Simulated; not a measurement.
The numbers below are computed, except where a source is named.
At III, 83 electrons, occupied as [Xe] 4f13 5d9 6s2 6p5 (not the ground configuration). Level of theory: Dirac Kohn-Sham, PBE, spin-unpolarised, spherical densities, finite nucleus; open shells fill j = l - 1/2 first; Fermi nuclear charge, rms radius 5.5391 fm (a radial shooting solver on a logarithmic mesh with Libxc functionals).

Unscreened Slater integrals over Kohn-Sham orbitals (hartree). Large and small components are both included.

| integral | value |
|---|---|
| F0(6p3/2,6p3/2) | 0.39725 |
| F2(6p3/2,6p3/2) | 0.21776 |
| F0(6p3/2,6p1/2) | 0.41690 |
| G2(6p3/2,6p1/2) | 0.22022 |
| F0(6p3/2,6s1/2) | 0.43789 |
| G1(6p3/2,6s1/2) | 0.26430 |
| F0(6p3/2,5d5/2) | 0.48625 |
| F2(6p3/2,5d5/2) | 0.15733 |
| G1(6p3/2,5d5/2) | 0.049648 |
| G3(6p3/2,5d5/2) | 0.046106 |
| F0(6p1/2,6p1/2) | 0.44123 |
| F0(6p1/2,6s1/2) | 0.46790 |
| G1(6p1/2,6s1/2) | 0.31819 |
| F0(6p1/2,5d5/2) | 0.53220 |
| G3(6p1/2,5d5/2) | 0.067869 |
| F0(6s1/2,6s1/2) | 0.50181 |
| F0(6s1/2,5d5/2) | 0.59043 |
| G2(6s1/2,5d5/2) | 0.11313 |
| F0(5d5/2,5d5/2) | 0.83401 |
| F2(5d5/2,5d5/2) | 0.44127 |
| F4(5d5/2,5d5/2) | 0.29851 |

Timing: the calculation behind this took 0.13 s on one thread (processor not recorded).
